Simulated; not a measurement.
Values are calculated unless marked as measured or tabulated.
As+, 32 electrons, occupied as [Ar] 3d9 4s2 4p2 5s1 (not the ground configuration). Level of theory: scalar-relativistic Kohn-Sham, PBE, spin-polarised, spherical densities, point nucleus; open shells are filled with parallel spins first (a radial shooting solver on a logarithmic mesh with Libxc functionals).

Unscreened Slater integrals over Kohn-Sham orbitals (cm^-1). They are taken over the spin-up orbitals. Empty in this configuration: 4d.

| integral | value |
|---|---|
| F0(5s,5s) | 43294 |
| F0(5s,4p) | 53530 |
| G1(5s,4p) | 5051.9 |
| F0(5s,4s) | 54628 |
| G0(5s,4s) | 2935.6 |
| F0(5s,3d) | 58636 |
| G2(5s,3d) | 1650.9 |
| F0(5s,4d) | 47719 |
| G2(5s,4d) | 17277 |
| F0(4p,4p) | 96709 |
| F2(4p,4p) | 51005 |
| F0(4p,4s) | 104030 |
| G1(4p,4s) | 69350 |
| F0(4p,3d) | 125370 |
| F2(4p,3d) | 26478 |
| G1(4p,3d) | 9221.7 |
| G3(4p,3d) | 8376.6 |
| F0(4p,4d) | 68484 |
| F2(4p,4d) | 29384 |
| G1(4p,4d) | 32910 |
| G3(4p,4d) | 19784 |
| F0(4s,4s) | 113620 |
| F0(4s,3d) | 144300 |
| G2(4s,3d) | 13147 |
| F0(4s,4d) | 70724 |
| G2(4s,4d) | 19628 |
| F0(3d,3d) | 310650 |
| F2(3d,3d) | 147720 |
| F4(3d,3d) | 92724 |
| F0(3d,4d) | 76800 |
| F2(3d,4d) | 9133.8 |
| F4(3d,4d) | 3518.9 |
| G0(3d,4d) | 3155.5 |
| G2(3d,4d) | 3170.7 |
| G4(3d,4d) | 2292.0 |
| F0(4d,4d) | 56250 |
| F2(4d,4d) | 28193 |
| F4(4d,4d) | 18193 |

Derived for the open shells (J is the average intra-shell exchange parameter used in DFT+U). 3d: Racah B = F2/49 - 5 F4/441 = 1963 cm^-1, C = 35 F4/441 = 7359 cm^-1, C/B = 3.75, F4/F2 = 0.628, J = (F2 + F4)/14 = 17170 cm^-1. 4p: J = F2/5 = 10200 cm^-1; in LS coupling 1D lies 6 F2/25 = 12240 cm^-1 above 3P.

Time and hardware: the calculation behind this took 0.16 s of wall time on one thread (processor not recorded).
